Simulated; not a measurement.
The structure below was handed to an optimiser as a first guess. C4H12Si (intended: SMILES CCC[SiH2]C), positions of C3 and Si4 exchanged.

```xyz
17

C     -2.3037     1.0614    -0.2430
C     -1.1141     0.2633     0.2817
C      1.2461    -1.1858    -0.2244
Si    -0.1964    -0.1721    -0.8626
C      2.3364    -0.1390     0.8725
H     -2.9048     0.4430    -0.9433
H     -2.9507     1.3661     0.6064
H     -1.9534     1.9754    -0.7685
H     -1.4927    -0.6319     0.8218
H     -0.5483     0.8967     0.9987
H      0.2053     0.7190    -1.3905
H     -0.7633    -0.7947    -1.5871
H      2.0367    -1.6656    -1.3672
H      0.7424    -2.3386     0.5365
H      2.6756     0.7554     0.3106
H      3.2180    -0.7330     1.1894
H      1.7669     0.1803     1.7690
```
Charge 0, spin multiplicity 1.

Level of theory: PBE0/def2-TZVP, restricted as run.

After 11 energy evaluations the energy has fallen by 236.2 kcal/mol and it ends as diethylsilane, SMILES CC[SiH2]CC. The exchange itself put the atoms in this order; the optimiser relaxes bond lengths and angles, and no atom migrates. Against the start: Newly counted as bonds: C3–C5 (1.87 → 1.53 Å), C3–H13 (1.47 → 1.10 Å), C3–H14 (1.47 → 1.10 Å). The end point (C1): minimum.

Final geometry:
Distances (Å): C1–C2 1.527, C1–H6 1.093, C1–H7 1.093, C1–H8 1.093, C2–Si4 1.880, C2–H9 1.096, C2–H10 1.096, C3–Si4 1.880, C3–C5 1.527, C3–H13 1.096, C3–H14 1.096, Si4–H11 1.494, Si4–H12 1.493, C5–H15 1.093, C5–H16 1.093, C5–H17 1.093; angles (°): C2–C1–H6 111.4, C2–C1–H7 111.7, C2–C1–H8 111.4, H6–C1–H7 107.5, H6–C1–H8 107.2, H7–C1–H8 107.4, C1–C2–Si4 113.6, C1–C2–H9 110.2, C1–C2–H10 110.1, Si4–C2–H9 108.1, Si4–C2–H10 108.5, H9–C2–H10 105.9, Si4–C3–C5 114.4, Si4–C3–H13 107.5, Si4–C3–H14 108.3, C5–C3–H13 110.2, C5–C3–H14 110.3, H13–C3–H14 105.7, C2–Si4–C3 112.7, C2–Si4–H11 108.9, C2–Si4–H12 109.0, C3–Si4–H11 109.2, C3–Si4–H12 109.4, H11–Si4–H12 107.4, C3–C5–H15 111.4, C3–C5–H16 111.6, C3–C5–H17 111.6, H15–C5–H16 107.4, H15–C5–H17 107.3, H16–C5–H17 107.2.

Another start of this set ends 2.93 kcal/mol lower at this level (the intended structure, SMILES CCC[SiH2]C; C1). Bonds are judged by distance (1.2 times the sum of covalent radii, 1.32 for bridging hydrogen, 1.5 where pieces are held stiffly; atoms across a flat four-ring of two O, N, S or halogen bridges, and doubly bridged s-block atoms, are not joined).
